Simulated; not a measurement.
Isoelectronic series with 1 electrons, each ion in its NIST ground configuration. Calculated with a radial shooting solver on a logarithmic mesh with Libxc functionals: scalar-relativistic Kohn-Sham, r2SCAN, spin-polarised, spherical densities, finite nucleus; open shells are filled with parallel spins first (spin-orbit coupling, left out, can overturn this in heavy ions); meta-GGA in the generalised Kohn-Sham scheme; Fermi nuclear charge, rms radius of each element as measured or else 0.836 A^(1/3) + 0.57 fm. Total energies (hartree) and mean radii <r> (bohr):

ion	configuration	E (hartree)	1s up
H	1s1	-0.50018	1.517
F8+	1s1	-40.54445	0.1666
Cl16+	1s1	-145.06396	0.08783
Mn24+	1s1	-315.15527	0.05935
As32+	1s1	-552.65407	0.04458
Nb40+	1s1	-860.23791	0.03548
In48+	1s1	-1241.58188	0.02927
La56+	1s1	-1701.5997	0.02473
Tb64+	1s1	-2246.7939	0.02124
Ta72+	1s1	-2885.7502	0.01845
Tl80+	1s1	-3630.0614	0.01614
Ac88+	1s1	-4495.3159	0.01418
Bk96+	1s1	-5503.4061	0.01247
Db104+	1s1	-6685.4492	0.01094

Time and hardware: 14 timed runs behind this took 0.02 to 2.7 s of wall time each (median 0.03 s), on one thread of Arm Neoverse V2. The hosts were shared with other jobs.
